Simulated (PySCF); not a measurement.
C₃H₇O₂, charge -1, singlet, at a GFN2-xTB geometry (a state made from the parent by changing its charge) (in this run its highest filled SCF level lies above zero, so its values depend strongly on the basis, on diffuse functions most of all); DF-CAMB3LYP/6-31G* in PySCF.

Here is a job for PySCF.
```python
from pyscf import gto, scf, dft

mol = gto.Mole()
mol.atom = '''
    C     1.977736    0.377320    0.065767
    O     1.177883   -0.604949   -0.517433
    C    -0.195462   -0.214792   -0.665832
    C    -1.029956    0.046890    0.642368
    O    -2.293632    0.244987    0.406115
    H     1.893106    1.333914   -0.472780
    H     1.719518    0.553920    1.116502
    H     3.010689    0.022326    0.005997
    H    -0.662249   -1.044708   -1.200936
    H    -0.248754    0.683221   -1.301808
    H    -0.793921   -0.852562    1.318700
    H    -0.506309    0.927078    1.171055
'''
mol.basis = '6-31g*'
mol.charge = -1
mol.spin = 0
mol.verbose = 4
mol.build()

mf = dft.RKS(mol)
mf.xc = 'camb3lyp'
mf = mf.density_fit(auxbasis='def2-universal-jkfit')
mf.kernel()
mf.analyze()
```

The log (banner, timings and long lists left out):

```
PySCF version 2.14.0

[INPUT] verbose = 4
[INPUT] num. atoms = 12
[INPUT] num. electrons = 42
[INPUT] charge = -1
[INPUT] spin (= nelec alpha-beta = 2S) = 0
[INPUT] symmetry False subgroup None
[INPUT] Mole.unit = angstrom
[INPUT] Symbol           X                Y                Z      unit          X                Y                Z       unit  Magmom
[INPUT]  1 C      1.977736000000   0.377320000000   0.065767000000 AA    3.737379386693   0.713031461321   0.124281618034 Bohr   0.0
[INPUT]  2 O      1.177883000000  -0.604949000000  -0.517433000000 AA    2.225876276781  -1.143187929330  -0.977806657812 Bohr   0.0
[INPUT]  3 C     -0.195462000000  -0.214792000000  -0.665832000000 AA   -0.369369647760  -0.405898053748  -1.258240124971 Bohr   0.0
[INPUT]  4 C     -1.029956000000   0.046890000000   0.642368000000 AA   -1.946334760353   0.088609257981   1.213899591185 Bohr   0.0
[INPUT]  5 O     -2.293632000000   0.244987000000   0.406115000000 AA   -4.334336310538   0.462958334079   0.767446125078 Bohr   0.0
[INPUT]  6 H      1.893106000000   1.333914000000  -0.472780000000 AA    3.577451864771   2.520732133723  -0.893424717172 Bohr   0.0
[INPUT]  7 H      1.719518000000   0.553920000000   1.116502000000 AA    3.249418086260   1.046757094919   2.109882997529 Bohr   0.0
[INPUT]  8 H      3.010689000000   0.022326000000   0.005997000000 AA    5.689377656241   0.042190025457   0.011332687569 Bohr   0.0
[INPUT]  9 H     -0.662249000000  -1.044708000000  -1.200936000000 AA   -1.251469236267  -1.974212000142  -2.269440133131 Bohr   0.0
[INPUT] 10 H     -0.248754000000   0.683221000000  -1.301808000000 AA   -0.470076932390   1.291100572551  -2.460060586768 Bohr   0.0
[INPUT] 11 H     -0.793921000000  -0.852562000000   1.318700000000 AA   -1.500293254541  -1.611108684211   2.491981840464 Bohr   0.0
[INPUT] 12 H     -0.506309000000   0.927078000000   1.171055000000 AA   -0.956785344402   1.751923516110   2.212973226803 Bohr   0.0

nuclear repulsion = 181.275809511066
number of shells = 44
number of NR pGTOs = 163
number of NR cGTOs = 84
basis = 6-31g*
ecp = {}

******** <class 'pyscf.df.df_jk.DFRKS'> ********
method = DFRKS
initial guess = minao
damping factor = 0
level_shift factor = 0
DIIS = <class 'pyscf.scf.diis.CDIIS'>
diis_start_cycle = 1
diis_space = 8
diis_damp = 0
SCF conv_tol = 1e-09
SCF conv_tol_grad = None
SCF max_cycles = 50
direct_scf = False
XC library pyscf.dft.libxc version 7.1.2
    S. Lehtola, C. Steigemann, M. J. T. Oliveira, and M. A. L. Marques,  SoftwareX 7, 1–5 (2018)
XC functionals = camb3lyp
    T. Yanai, D. P. Tew, and N. C. Handy,  Chem. Phys. Lett. 393, 51 (2004)
radial grids:
    Treutler-Ahlrichs [JCP 102, 346 (1995); DOI:10.1063/1.469408] (M4) radial grids

becke partition: Becke, JCP 88, 2547 (1988); DOI:10.1063/1.454033
pruning grids: <function nwchem_prune>
grids dens level: 3
symmetrized grids: False
atomic radii adjust function: <function treutler_atomic_radii_adjust>
small_rho_cutoff = 0
Set gradient conv threshold to 3.16228e-05
Initial guess from minao.
tot grids = 139176
******** <class 'pyscf.df.df.DF'> ********
auxbasis = def2-universal-jkfit
Create RSH-DF object <pyscf.df.df.DF object> for omega=0.33
******** <class 'pyscf.df.df.DF'> ********
auxbasis = auxmol.basis = def2-universal-jkfit
init E= -269.163382503046
  HOMO = -0.299097740213913  LUMO = 0.0598557874618368  gap/eV = 9.76762
cycle= 1 E= -268.546718454156  delta_E= 0.617  |g|= 1.07  |ddm|= 3.03
  HOMO = 0.238775815512099  LUMO = 0.28313491691841  gap/eV = 1.20707
cycle= 2 E= -268.167706996255  delta_E= 0.379  |g|= 1.73  |ddm|= 5.29
  HOMO = 0.000780817383359889  LUMO = 0.303089727311624  gap/eV = 8.22624
cycle= 3 E= -268.778141995455  delta_E= -0.61  |g|= 0.177  |ddm|= 4.33
  HOMO = 0.0107013151733262  LUMO = 0.294871691349207  gap/eV = 7.73267
cycle= 4 E= -268.782727448486  delta_E= -0.00459  |g|= 0.108  |ddm|= 0.291
  HOMO = 0.00374913833081747  LUMO = 0.29641642182271  gap/eV = 7.96388
cycle= 5 E= -268.784906052669  delta_E= -0.00218  |g|= 0.0153  |ddm|= 0.107
  HOMO = 0.00461836478648747  LUMO = 0.298366742531489  gap/eV = 7.99330
cycle= 6 E= -268.784962116665  delta_E= -5.61e-05  |g|= 0.00535  |ddm|= 0.0281
  HOMO = 0.00357805169848247  LUMO = 0.298299226394539  gap/eV = 8.01977
cycle= 7 E= -268.78497119704  delta_E= -9.08e-06  |g|= 0.000715  |ddm|= 0.0144
  HOMO = 0.00359721791851531  LUMO = 0.298291646501633  gap/eV = 8.01904
cycle= 8 E= -268.784971768015  delta_E= -5.71e-07  |g|= 0.000274  |ddm|= 0.00588
  HOMO = 0.003606405079013  LUMO = 0.298293028856495  gap/eV = 8.01883
cycle= 9 E= -268.784971823926  delta_E= -5.59e-08  |g|= 0.000137  |ddm|= 0.00186
  HOMO = 0.0036345756981917  LUMO = 0.298283195873648  gap/eV = 8.01780
cycle= 10 E= -268.784971831755  delta_E= -7.83e-09  |g|= 2.1e-05  |ddm|= 0.000544
  HOMO = 0.0036343620076944  LUMO = 0.298285559660985  gap/eV = 8.01787
cycle= 11 E= -268.784971832013  delta_E= -2.58e-10  |g|= 4.9e-06  |ddm|= 0.000104
  HOMO = 0.003633294485621  LUMO = 0.29828550251371  gap/eV = 8.01789
Extra cycle  E= -268.784971832026  delta_E= -1.26e-11  |g|= 3.43e-06  |ddm|= 2.17e-05
converged SCF energy = -268.784971832026
**** SCF Summaries ****
Total Energy =                        -268.784971832025690
Nuclear Repulsion Energy =             181.275809511066001
One-electron Energy =                 -734.442302253103662
Two-electron Energy =                  284.381520910011943
Two-electron Coulomb Energy =          320.650378928796158
DFT Exchange-Correlation Energy =      -36.268858018784236
HOMO-LUMO gap [eV] =                     8.017894974297663
**** MO energy ****
MO #1   energy= -19.0412312370162  occ= 2
MO #2   energy= -18.8447269361616  occ= 2
MO #3   energy= -10.1419662376531  occ= 2
MO #4   energy= -10.0874464430119  occ= 2
MO #5   energy= -10.0554714715526  occ= 2
MO #6   energy= -0.937114568358727 occ= 2
MO #7   energy= -0.755962279317617 occ= 2
MO #8   energy= -0.630431796321771 occ= 2
MO #9   energy= -0.543923373729885 occ= 2
MO #10  energy= -0.436194767705605 occ= 2
MO #11  energy= -0.380040001508795 occ= 2
MO #12  energy= -0.373057929091726 occ= 2
MO #13  energy= -0.344854815411874 occ= 2
MO #14  energy= -0.28873582117585  occ= 2
MO #15  energy= -0.248852571762416 occ= 2
MO #16  energy= -0.230027681841756 occ= 2
MO #17  energy= -0.192774504166438 occ= 2
MO #18  energy= -0.167447913936339 occ= 2
MO #19  energy= -0.143986711286282 occ= 2
MO #20  energy= -0.000231432756554906 occ= 2
MO #21  energy= 0.003633294485621  occ= 2
MO #22  energy= 0.29828550251371   occ= 0
MO #23  energy= 0.346272104671092  occ= 0
MO #24  energy= 0.352183676055541  occ= 0
MO #25  energy= 0.365491669912141  occ= 0
MO #26  energy= 0.379075046147695  occ= 0
MO #27  energy= 0.400817178118423  occ= 0
MO #28  energy= 0.41078617655111   occ= 0
MO #29  energy= 0.462336642107504  occ= 0
 ** Mulliken pop on meta-lowdin orthogonal AOs  **
 ** Mulliken pop  **
 ** Mulliken atomic charges  **
charge of    0C =     -0.08002
charge of    1O =     -0.42623
charge of    2C =     -0.01284
charge of    3C =      0.09389
charge of    4O =     -0.82380
charge of    5H =      0.06482
charge of    6H =      0.08827
charge of    7H =      0.07562
charge of    8H =      0.07752
charge of    9H =      0.04679
charge of   10H =     -0.04837
charge of   11H =     -0.05566

WARN: System has nonzero charge -1; the dipole moment is origin-dependent.
Location of origin: [0. 0. 0.]

Dipole moment(X, Y, Z, Debye):  7.00682,  0.24689, -1.44194
```
